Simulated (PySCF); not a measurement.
TiCp*I3: computed shieldings and shifts

TiCp*I3, C10H15I3Ti, point group C1.

Geometry:
```json
{"atom": "Ti1", "x (Å)": "-0.004", "y (Å)": "0.106", "z (Å)": "-1.709"}
{"atom": "C2", "x (Å)": "-1.547", "y (Å)": "-2.227", "z (Å)": "0.389"}
{"atom": "C3", "x (Å)": "-0.700", "y (Å)": "-1.009", "z (Å)": "0.244"}
{"atom": "C4", "x (Å)": "0.725", "y (Å)": "-0.986", "z (Å)": "0.221"}
{"atom": "C5", "x (Å)": "1.604", "y (Å)": "-2.190", "z (Å)": "0.181"}
{"atom": "C6", "x (Å)": "1.145", "y (Å)": "0.375", "z (Å)": "0.321"}
{"atom": "C7", "x (Å)": "2.541", "y (Å)": "0.865", "z (Å)": "0.502"}
{"atom": "C8", "x (Å)": "-0.021", "y (Å)": "1.192", "z (Å)": "0.377"}
{"atom": "C9", "x (Å)": "-0.024", "y (Å)": "2.660", "z (Å)": "0.635"}
{"atom": "C10", "x (Å)": "-1.161", "y (Å)": "0.337", "z (Å)": "0.305"}
{"atom": "C11", "x (Å)": "-2.591", "y (Å)": "0.757", "z (Å)": "0.358"}
{"atom": "H12", "x (Å)": "-1.660", "y (Å)": "-2.460", "z (Å)": "1.461"}
{"atom": "H13", "x (Å)": "-1.100", "y (Å)": "-3.101", "z (Å)": "-0.103"}
{"atom": "H14", "x (Å)": "-2.550", "y (Å)": "-2.082", "z (Å)": "-0.033"}
{"atom": "H15", "x (Å)": "2.612", "y (Å)": "-1.941", "z (Å)": "-0.175"}
{"atom": "H16", "x (Å)": "1.196", "y (Å)": "-2.962", "z (Å)": "-0.487"}
{"atom": "H17", "x (Å)": "1.696", "y (Å)": "-2.631", "z (Å)": "1.188"}
{"atom": "H18", "x (Å)": "2.706", "y (Å)": "1.825", "z (Å)": "-0.007"}
{"atom": "H19", "x (Å)": "2.743", "y (Å)": "1.014", "z (Å)": "1.576"}
{"atom": "H20", "x (Å)": "3.279", "y (Å)": "0.152", "z (Å)": "0.112"}
{"atom": "H21", "x (Å)": "0.796", "y (Å)": "3.170", "z (Å)": "0.111"}
{"atom": "H22", "x (Å)": "0.099", "y (Å)": "2.843", "z (Å)": "1.716"}
{"atom": "H23", "x (Å)": "-0.963", "y (Å)": "3.129", "z (Å)": "0.315"}
{"atom": "H24", "x (Å)": "-2.717", "y (Å)": "1.798", "z (Å)": "0.036"}
{"atom": "H25", "x (Å)": "-2.981", "y (Å)": "0.666", "z (Å)": "1.386"}
{"atom": "H26", "x (Å)": "-3.216", "y (Å)": "0.129", "z (Å)": "-0.294"}
{"atom": "I27", "x (Å)": "2.302", "y (Å)": "-0.091", "z (Å)": "-2.887"}
{"atom": "I28", "x (Å)": "-0.942", "y (Å)": "2.301", "z (Å)": "-2.728"}
{"atom": "I29", "x (Å)": "-1.384", "y (Å)": "-1.682", "z (Å)": "-2.980"}
```

GIAO calculations in PySCF 2.14.0 with density-fitted response routines on the PBE0-D3(BJ)/def2-SVP structure: isolated species, scalar relativity only through the core potential, equivalent atoms averaged; basis pcSseg-1 (pcSseg-2 on Ti, def2-TZVP on I).

Task: Give the isotropic shieldings (ppm) with PBE0.

Result: 
| atoms | environment | PBE0 |
| --- | --- | --- |
| Ti1 | Ti bonded to 5 C, 3 I | -1471 |
| C3/C4/C6/C8/C10 | carbon bonded to 3 C, Ti | 44.1 |
| C2/C5/C7/C9/C11 | carbon bonded to C, 3 H | 165.2 |
| H12/H13/H14/H15/H16/H17/H18/H19/H20/H21/H22/H23/H24/H25/H26 | hydrogen on a carbon bonded to C | 28.88 |
| HOMO–LUMO gap (eV) | – | 3.95 |

Task: And the chemical shifts, against references computed in the same way?

Result: 
```tsv
atoms	nucleus, reference	PBE0
Ti1	49Ti, TiCl4	531
C3/C4/C6/C8/C10	13C, TMS	140.3
C2/C5/C7/C9/C11	13C, TMS	19.3
H12/H13/H14/H15/H16/H17/H18/H19/H20/H21/H22/H23/H24/H25/H26	1H, TMS	2.39
```

I is described by an effective core potential, so it has no shielding of its own here; spin–orbit effects on the atoms bonded to it, which can be large, are absent, and the values of these neighbours are rough.

The PySCF run behind this (29 atoms in its input) took 2.7 min on 2 threads of AMD EPYC 9R45, with a peak memory of 4.7 GiB. The host was shared, so the time is rough.
